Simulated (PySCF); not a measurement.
## Heteronuclear NMR

Molfile (atoms numbered from 1):
```
C8H15P
     RDKit          3D

 24 24  0  0  0  0  0  0  0  0999 V2000
   -2.5702   -0.7420   -0.0977 C   0  0  0  0  0  0  0  0  0  0  0  0
   -1.6391    0.4662   -0.2237 C   0  0  0  0  0  0  0  0  0  0  0  0
   -2.3998    1.6664   -0.7930 C   0  0  0  0  0  0  0  0  0  0  0  0
   -1.0853    0.8162    1.1204 C   0  0  0  0  0  0  0  0  0  0  0  0
    0.4851    0.8569    1.6896 P   0  0  0  0  0  0  0  0  0  0  0  0
    1.5062    0.3042    0.2199 C   0  0  0  0  0  0  0  0  0  0  0  0
    3.0177    0.1725    0.4926 C   0  0  0  0  0  0  0  0  0  0  0  0
    2.9910   -1.2450   -0.0960 C   0  0  0  0  0  0  0  0  0  0  0  0
    1.4582   -1.1976   -0.1341 C   0  0  0  0  0  0  0  0  0  0  0  0
   -2.0357   -1.5919    0.3213 H   0  0  0  0  0  0  0  0  0  0  0  0
   -2.9580   -1.0218   -1.0749 H   0  0  0  0  0  0  0  0  0  0  0  0
   -3.4099   -0.5082    0.5535 H   0  0  0  0  0  0  0  0  0  0  0  0
   -0.8303    0.2082   -0.9112 H   0  0  0  0  0  0  0  0  0  0  0  0
   -2.7984    1.4271   -1.7766 H   0  0  0  0  0  0  0  0  0  0  0  0
   -3.2278    1.9368   -0.1410 H   0  0  0  0  0  0  0  0  0  0  0  0
   -1.7402    2.5269   -0.8848 H   0  0  0  0  0  0  0  0  0  0  0  0
   -1.8402    1.0953    1.8481 H   0  0  0  0  0  0  0  0  0  0  0  0
    1.2984    0.9513   -0.6357 H   0  0  0  0  0  0  0  0  0  0  0  0
    3.2612    0.1899    1.5543 H   0  0  0  0  0  0  0  0  0  0  0  0
    3.6532    0.8897   -0.0235 H   0  0  0  0  0  0  0  0  0  0  0  0
    3.4384   -1.3036   -1.0864 H   0  0  0  0  0  0  0  0  0  0  0  0
    3.4215   -2.0233    0.5307 H   0  0  0  0  0  0  0  0  0  0  0  0
    0.9988   -1.4474   -1.0890 H   0  0  0  0  0  0  0  0  0  0  0  0
    0.9933   -1.8013    0.6449 H   0  0  0  0  0  0  0  0  0  0  0  0
  1  2  1  0
  2  3  1  0
  2  4  1  0
  4  5  2  0
  5  6  1  0
  6  7  1  0
  7  8  1  0
  8  9  1  0
  9  6  1  0
  1 10  1  0
  1 11  1  0
  1 12  1  0
  2 13  1  0
  3 14  1  0
  3 15  1  0
  3 16  1  0
  4 17  1  0
  6 18  1  0
  7 19  1  0
  7 20  1  0
  8 21  1  0
  8 22  1  0
  9 23  1  0
  9 24  1  0
M  END
```

[PySCF 2.14.0 with density-fitted response routines: shielding tensors at PBE0/pcSseg-1 (GIAO); coordinates at the GFN2-xTB level; no solvent; single conformer; averaged over atoms made equivalent by symmetry, fast rotation or ring inversion; non-relativistic Hamiltonian]

What are the $^{31}$P shifts?

## Answers


| atoms | environment | σ (ppm) | δ (ppm) |
| --- | --- | --- | --- |
| P5 | phosphorus bonded to 2 C | 14.9 | 257.7 |

Shieldings were converted by a linear fit to measured shifts: $^{31}$P (scatter 18.1 ppm rms vs H3PO4, solution or neat liquid). Occasional misses reach two or three times the rms, and more in compound classes unlike the fitted ones.

On a 400 MHz spectrometer $^{31}$P resonates near 161.9 MHz, so 1 ppm is 161.9 Hz.

The PBE0/pcSseg-1 NMR shielding run behind this (24 atoms in its input) took 2.5 min of wall time on one thread (processor not recorded).
